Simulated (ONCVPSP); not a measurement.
## Cutoff test, Lr (Z = 103), ONCV

```json
{"Element": "lawrencium (Lr)", "Generator": "ONCVPSP 4.0.1", "Type": "optimised norm-conserving Vanderbilt (ONCV)", "Functional": "Wu-Cohen", "Relativity": "fully relativistic", "Frozen core": "[Xe] 4f14 5d10 6s2", "Valence charge": "23", "Reference configuration": "5f14 6p6 7s2 7p1", "Partial waves": "7s: rc 2.95 bohr, ncon 3, nbas 6, qcut 2.4 1/bohr, 1 projector; 6p+7p: rc 2.90 bohr, ncon 4, nbas 8, qcut 5.1 1/bohr, 2 projectors; d scattering state at 0.28 Ha: rc 2.60 bohr, ncon 4, nbas 7, qcut 3.9 1/bohr, 2 projectors, debl 1.7 Ha; 5f: rc 1.30 bohr, ncon 3, nbas 7, qcut 15.4 1/bohr, 2 projectors, debl 1.3 Ha", "Local potential": "polynomial inside 1.00 bohr (lpopt 5, dvloc0 6 Ha)", "Core correction": "Teter function, fcfact 4, rcfact 1.25"}
```

Open shells are filled in proportion to 2j + 1.

In the d channel the program set the typed energies aside and used 0.050, 1.750 Ha (j = l + 1/2; the other j can differ).

Problem. For each optimised wave give the share of its norm inside rc, the residual kinetic energy above qcut (Ha) and the cutoffs (Ha) for errors of 10, 1, 0.1 and 0.01 mHa per electron.

Solution.

```csv
wave,norm inside rc,residual KE,10 mHa,1 mHa,0.1 mHa,0.01 mHa
7s,0.418,5.1e-04,1.6,2.6,8.2,14.6
6p j=3/2,0.977,1.3e-08,5.5,7.3,8.8,10.2
7p j=3/2,0.065,3.4e-08,3.4,5.3,6.9,8.3
6p j=1/2,0.997,3.5e-07,7.0,8.8,10.3,11.3
7p j=1/2,0.171,2.2e-07,5.4,7.8,9.6,10.9
d projector 1 j=5/2,0.057,4.2e-05,3.1,5.2,7.0,12.2
d projector 2 j=5/2,0.182,2.2e-03,6.2,8.4,13.9,23.2
d projector 1 j=3/2,0.554,6.0e-04,5.3,7.2,16.9,24.7
d projector 2 j=3/2,0.193,4.4e-03,6.8,9.3,16.8,27.9
5f j=7/2,0.790,6.5e-09,66.3,78.8,89.5,98.4
f projector 2 j=7/2,0.050,9.4e-10,53.4,68.7,81.5,92.0
5f j=5/2,0.814,7.5e-09,67.4,79.8,90.5,99.1
f projector 2 j=5/2,0.045,1.2e-09,54.0,69.4,82.2,92.6
```

The occupied waves need 80 Ha and 90 Ha for 1 and 0.1 mHa. Note: ghosts flagged at negative energy: s at -440.2 eV, s at -79.1 eV, p3/2 at -14.0 eV, p1/2 at -1227.5 eV; GHOST(+) flagged for d5/2 at 150.3 eV, d3/2 at 245.3 eV. A true bound ghost makes a file unfit for plane-wave use. 1 of 4 tests not solved or not reliable.

Time and hardware: the ONCVPSP run behind this took 11 s of wall time on one thread (processor not recorded).
